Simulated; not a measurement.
In2+, configuration [Kr] 4d9 5s1 5p1 (not the ground configuration). Method: Dirac Kohn-Sham, LDA (Slater exchange, Perdew-Wang correlation), spin-unpolarised, spherical densities, point nucleus; open shells fill j = l - 1/2 first; computed with a radial shooting solver on a logarithmic mesh with Libxc functionals.

Normalised radial functions P(r) = r R(r) (large component), r in bohr:

r           4s1/2    4p3/2    5s1/2
0.002423   0.1115   0.0035   0.0402
0.002798   0.1251   0.0046   0.0450
0.003232   0.1398   0.0061   0.0503
0.003732   0.1556   0.0079   0.0561
0.00431    0.1725   0.0104   0.0621
0.004938   0.1892   0.0134   0.0681
0.005703   0.2074   0.0174   0.0747
0.006587   0.2256   0.0227   0.0813
0.007607   0.2434   0.0293   0.0876
0.008785   0.2597   0.0378   0.0935
0.01015    0.2736   0.0485   0.0985
0.01172    0.2837   0.0620   0.1021
0.01353    0.2883   0.0786   0.1038
0.01563    0.2855   0.0991   0.1028
0.01805    0.2732   0.1238   0.0983
0.02084    0.2492   0.1532   0.0896
0.02407    0.2114   0.1874   0.0760
0.0278     0.1580   0.2262   0.0567
0.03211    0.0884   0.2688   0.0316
0.03708    0.0031   0.3135   0.0008
0.04282   -0.0950   0.3574  -0.0346
0.04945   -0.2003   0.3964  -0.0725
0.05711   -0.3042   0.4247  -0.1098
0.06596   -0.3943   0.4352  -0.1421
0.07617   -0.4560   0.4201  -0.1640
0.08797   -0.4731   0.3716  -0.1696
0.1008    -0.4353   0.2896  -0.1553
0.1164    -0.3296   0.1624  -0.1162
0.1344    -0.1570  -0.0020  -0.0530
0.1552     0.0679  -0.1911   0.0287
0.1793     0.3147  -0.3824   0.1176
0.2071     0.5387  -0.5453   0.1967
0.2391     0.6878  -0.6447   0.2464
0.2762     0.7142  -0.6482   0.2490
0.3189     0.5886  -0.5352   0.1939
0.3683     0.3121  -0.3046   0.0835
0.4254    -0.0774   0.0198  -0.0648
0.4913    -0.5102   0.3906  -0.2192
0.5674    -0.9008   0.7453  -0.3403
0.6553    -1.1716   1.0210  -0.3912
0.7567    -1.2765   1.1719  -0.3489
0.874     -1.2143   1.1821  -0.2121
1.009     -1.0259   1.0690  -0.0030
1.166     -0.7749   0.8747   0.2398
1.346     -0.5236   0.6493   0.4718
1.555     -0.3153   0.4367   0.6532
1.795     -0.1678   0.2646   0.7569
2.057     -0.0818   0.1486   0.7742
2.376     -0.0330   0.0715   0.7142
2.744     -0.0113   0.0299   0.5948
3.169     -0.0032   0.0107   0.4461
3.659     -0.0007   0.0032   0.2991
4.226     -0.0001   0.0008   0.1772
4.881     0.0000   0.0001   0.0914
5.637     0.0000   0.0000   0.0404
6.51      0.0000   0.0000   0.0150
7.518     0.0000   0.0000   0.0046
8.682     0.0000   0.0000   0.0011

4s1/2: eigenvalue -144.48 eV, 3 radial nodes at r = 0.0373, 0.149, 0.414 bohr, <r> = 0.844 bohr, 90 % of the charge inside 1.22 bohr. 4p3/2: eigenvalue -100.74 eV, 2 radial nodes at r = 0.134, 0.422 bohr, <r> = 0.924 bohr, 90 % of the charge inside 1.36 bohr. 5s1/2: eigenvalue -26.663 eV, 4 radial nodes at r = 0.0372, 0.148, 0.401, 1.01 bohr, <r> = 2.24 bohr, 90 % of the charge inside 3.25 bohr.

The run behind this took 0.15 s on one thread (processor not recorded).
